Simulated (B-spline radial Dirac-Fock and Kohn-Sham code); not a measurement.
## Subshell cross sections of Lr⁺, photon energy 12000 eV

System: lawrencium as Lr⁺, [Rn] 5f14 7s2.

Input file task.json (cfg lists n, l and occupation; rrms is the nuclear radius in fm):

```json
{"items": [{
  "Z": 103,
  "q": 1,
  "cfg": [[1, 0, 2], [2, 0, 2], [2, 1, 6], [3, 0, 2], [3, 1, 6], [3, 2, 10], [4, 0, 2], [4, 1, 6], [4, 2, 10], [4, 3, 14], [5, 0, 2], [5, 1, 6], [5, 2, 10], [5, 3, 14], [6, 0, 2], [6, 1, 6], [7, 0, 2]],
  "A": 266,
  "rrms": 5.9465,
  "do": ["binding", "quiet", "photo", "scan"],
  "hv": [47.6, 80, 100, 300, 567.0, 584.0, 6000, 12000, 22800.0, 28200.0, 30000, 36300.0, 84100.0, 100000, 199000.0, 200000]
}]}
```

Launch: `python xray_run.py task.json out`

Method: the independent-particle Dirac-Slater model, thresholds from Dirac-Fock. Computed with a B-spline atomic structure program. The asymmetry parameter β is from the dipole term alone. Kinetic energies are from the vacuum level.

The last column is dσ/dΩ = σ/(4π) · [1 − (β/2) P₂(cos θ)] at θ = 90° from the beam of unpolarised light.

```
  subshell  electrons  binding (eV)  kinetic (eV)  σ (kb)     β  dσ/dΩ (kb/sr)
   M1 (3s)          2        7948.3        4051.7    4.20  1.61          0.468
M2 (3p1/2)          2        7495.2        4504.8    6.46  1.51          0.708
M3 (3p3/2)          4        5883.9        6116.1    13.3  1.59           1.49
M4 (3d3/2)          4        5192.0        6808.0    11.1  1.32           1.18
M5 (3d5/2)          6        4893.1        7106.9       ?     ?              ?
   N1 (4s)          2        2198.7        9801.3    1.41  1.67          0.159
N2 (4p1/2)          2        1986.3       10013.7    1.93  1.67          0.218
N3 (4p3/2)          4        1539.6       10460.4    3.59  1.74          0.410
N4 (4d3/2)          4        1208.7       10791.3    2.54  1.43          0.275
N5 (4d5/2)          6        1130.8       10869.2    3.14  1.26          0.329
N6 (4f5/2)          6         693.7       11306.3   0.548  0.88         0.0532
N7 (4f7/2)          8         672.3       11327.7   0.644  0.83         0.0619
   O1 (5s)          2         533.5       11466.5   0.414  1.68         0.0468
O2 (5p1/2)          2         442.9       11557.1   0.529  1.69         0.0599
O3 (5p3/2)          4         326.6       11673.4   0.939  1.77          0.108
O4 (5d3/2)          4         193.2       11806.8   0.565  1.45         0.0613
O5 (5d5/2)          6         175.9       11824.1   0.685  1.26         0.0717
O6 (5f5/2)          6         25.84       11974.2  0.0806  0.87        0.00781
O7 (5f7/2)          8         23.28       11976.7  0.0918  0.81        0.00879
   P1 (6s)          2         88.72       11911.3  0.0858  1.69        0.00971
P2 (6p1/2)          2         58.51       11941.5  0.0929  1.70         0.0105
P3 (6p3/2)          4         39.01       11961.0   0.140  1.77         0.0161
   Q1 (7s)          2         13.09       11986.9  0.0104  1.69        0.00117
```

Question: What are σ and β for M5 (3d5/2)?

Answer: σ = 13.7 kb, the largest of all subshells and 21 % of the total, and β = 1.25, which gives dσ/dΩ = 1.44 kb/sr.
